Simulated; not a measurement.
Cost and result for the atomization energy of C₃H₇ClZn (`C[CH](C)[Zn][Cl]`) (12 atoms, 11 bonds).

| atom | x (Å) | y (Å) | z (Å) |
| --- | --- | --- | --- |
| C1 | 1.0511 | -0.1692 | 0.9196 |
| C2 | 0.0713 | -0.3489 | -0.2354 |
| C3 | -1.3724 | -0.2013 | 0.2339 |
| Zn4 | 0.4790 | 0.8384 | -1.7325 |
| Cl5 | 0.9198 | 2.1233 | -3.3524 |
| H6 | 2.0887 | -0.3362 | 0.6201 |
| H7 | 0.9911 | 0.8334 | 1.3530 |
| H8 | 0.8256 | -0.8781 | 1.7267 |
| H9 | 0.1995 | -1.3595 | -0.6412 |
| H10 | -2.0949 | -0.3914 | -0.5636 |
| H11 | -1.5729 | 0.7995 | 0.6276 |
| H12 | -1.5859 | -0.9100 | 1.0444 |

Charge 0, multiplicity 1. For Zn the d shell is correlated and the shells below it are frozen. Scalar relativity is left out up to krypton. All single points use the PBE0-D4/def2-TZVP geometry. It is one conformer, not always the lowest. Program: an electronic-structure code. All runs use 4 threads of an Intel Xeon Platinum 8488C on a shared host. Times are those of one run each, without the atoms' runs, and a repeat can differ threefold. Electronic energies, without spin–orbit coupling; frozen cores. CCSD(T)/CBS adds CCSD(T) − MP2 in def2-TZVPP to the MP2 limit, and its time is that of the two runs behind it. T1 = 0.012. With those shells the extrapolation isn't a true limit. B3LYP takes the VWN-RPA correlation (the form of Gaussian; ORCA's B3LYP/G). HSE06 is the plane-wave form, built on full-range PBE exchange.

CCSD(T)/CBS is a level of theory with its own doubt, some kJ/mol a heavy atom from the limit and from the frozen cores, so smaller differences don't rank the functionals.

```csv
level,functions,wall time,atomization (kJ/mol),difference from CCSD(T)/CBS,per bond
PBE0-D4/def2-TZVPP,297,3.6 s,4290.8,28.6,2.6
BHLYP-D4/def2-TZVPP,297,3.7 s,4158.9,-103.3,-9.4
HSE06-D4/def2-TZVPP,297,3.9 s,4293.5,31.3,2.8
r2SCAN-D4/def2-TZVPP (with forces),297,4.3 s,4289.9,27.7,2.5
CAM-B3LYP-D4/def2-TZVPP,297,4.8 s,4268.0,5.8,0.5
B3LYP-D4/def2-TZVPP (with forces),297,6 s,4239.2,-23.0,-2.1
B2PLYP/def2-TZVPP,297,6.5 s,4210.1,-52.1,-4.7
PBE-QIDH/def2-TZVPP,297,7 s,4274.7,12.5,1.1
CCSD(T)/def2-SVP,126,7.5 s,4077.1,-185.1,-16.8
ωB97M-V/def2-TZVPP (with forces),297,12 s,4272.2,10.0,0.9
MP2/def2-QZVPP,551,26 s,4287.4,25.2,2.3
CCSD(T)/def2-TZVPP,297,4 min,4166.5,-95.7,-8.7
CCSD(T)/CBS(def2),–,4.4 min,4262.2,0.0,0.0
```

Leaving LDA and LC-ωPBE aside and taking each functional with its dispersion term where it has one, the values, not all of them listed here, spread over 169.6 kJ/mol, from BHLYP-D4 to PBE-D4. LDA lies +527.7 kJ/mol from PBE without D4, its usual overbinding. From PBE to PBE0 (25 % exact exchange), in def2-TZVPP and without D4, the atomization energy moves by −34.2 kJ/mol: exact exchange takes away binding that semilocal exchange gives to molecules. At CCSD(T), def2-SVP lies −185.1 kJ/mol from the extrapolated value and def2-TZVPP −95.8 kJ/mol: correlation converges slowly with the basis, and small sets miss more of it in the bonded molecule than in its fragments.
